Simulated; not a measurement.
Results of a calculation; reference values are marked as such.
Sm V, configuration [Xe] 4f4 (the NIST ground configuration). Code: a radial shooting solver on a logarithmic mesh with Libxc functionals. Model: scalar-relativistic Kohn-Sham, LDA (Slater exchange, Perdew-Wang correlation), spin-polarised, spherical densities, finite nucleus; open shells are filled with parallel spins first (spin-orbit coupling, left out, can overturn this in heavy ions); Fermi nuclear charge, rms radius 5.0819 fm.

Normalised radial functions P(r) = r R(r), r in bohr:

r            4d up    5d up
0.0009372   0.0000   0.0000
0.00124     0.0000   0.0000
0.001654    0.0000   0.0000
0.002206    0.0001   0.0000
0.002919    0.0001   0.0000
0.003893    0.0003   0.0001
0.005192    0.0007   0.0002
0.00687     0.0015   0.0005
0.009163    0.0033   0.0011
0.01212     0.0070   0.0024
0.01617     0.0149   0.0050
0.02157     0.0311   0.0105
0.02853     0.0615   0.0208
0.03806     0.1190   0.0402
0.05036     0.2138   0.0721
0.06716     0.3622   0.1218
0.08958     0.5530   0.1852
0.1185      0.7266   0.2411
0.1581      0.7765   0.2520
0.2108      0.5484   0.1650
0.279       0.0008  -0.0294
0.3721     -0.7366  -0.2705
0.4923     -1.2683  -0.3913
0.6566     -1.3255  -0.2598
0.8758     -0.9469   0.1121
1.159      -0.4793   0.5261
1.546      -0.1586   0.7831
2.061      -0.0319   0.7515
2.727      -0.0036   0.5043
3.638      -0.0002   0.2202
4.813      0.0000   0.0596
6.42       0.0000   0.0080

4d up: eigenvalue -182.25 eV, 1 radial node at r = 0.279 bohr, <r> = 0.663 bohr, 90 % of the charge inside 0.994 bohr. 5d up (empty): eigenvalue -37.324 eV, 2 radial nodes at r = 0.269, 0.812 bohr, <r> = 1.98 bohr, 90 % of the charge inside 2.91 bohr.

Run time: the calculation behind this took 0.31 s of wall time on one thread (processor not recorded).
